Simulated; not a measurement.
The rhenium ion Re+, 74 electrons, occupied as [Kr] 4d10 4f14 5s2 5p5 5d5 6s2 (not the ground configuration). Calculated with a radial shooting solver on a logarithmic mesh with Libxc functionals: scalar-relativistic Kohn-Sham, PBE, spin-polarised, spherical densities, finite nucleus; open shells are filled with parallel spins first (spin-orbit coupling, left out, can overturn this in heavy ions); Fermi nuclear charge, rms radius 5.3698 fm.

Unscreened Slater integrals over Kohn-Sham orbitals (eV). They are taken over the spin-up orbitals.

\begin{tabular}{lr}
integral & value \\ \hline
F0(6s,6s) & 9.0833 \\
F0(6s,5d) & 10.581 \\
G2(6s,5d) & 2.7706 \\
F0(6s,4f) & 11.934 \\
G3(6s,4f) & 0.37908 \\
F0(6s,5p) & 11.239 \\
G1(6s,5p) & 0.90238 \\
F0(5d,5d) & 14.376 \\
F2(5d,5d) & 7.4455 \\
F4(5d,5d) & 4.9109 \\
F0(5d,4f) & 18.626 \\
F2(5d,4f) & 4.3159 \\
F4(5d,4f) & 2.0236 \\
G1(5d,4f) & 1.5942 \\
G3(5d,4f) & 1.4173 \\
G5(5d,4f) & 1.1119 \\
F0(5d,5p) & 16.594 \\
F2(5d,5p) & 8.0800 \\
G1(5d,5p) & 9.5773 \\
G3(5d,5p) & 5.9162 \\
F0(4f,4f) & 43.120 \\
F2(4f,4f) & 20.952 \\
F4(4f,4f) & 13.241 \\
F6(4f,4f) & 9.5535 \\
F0(4f,5p) & 25.057 \\
F2(4f,5p) & 7.9773 \\
G2(4f,5p) & 3.4173 \\
G4(4f,5p) & 2.7849 \\
F0(5p,5p) & 20.471 \\
F2(5p,5p) & 11.057 \\
\end{tabular}

Derived for the open shells (J is the average intra-shell exchange parameter used in DFT+U). 5p: J = F2/5 = 2.211 eV. 5d: Racah B = F2/49 - 5 F4/441 = 0.09627 eV, C = 35 F4/441 = 0.3898 eV, C/B = 4.05, F4/F2 = 0.660, J = (F2 + F4)/14 = 0.8826 eV.

Timing: the run behind this took 0.32 s (wall time) on one thread (processor not recorded).
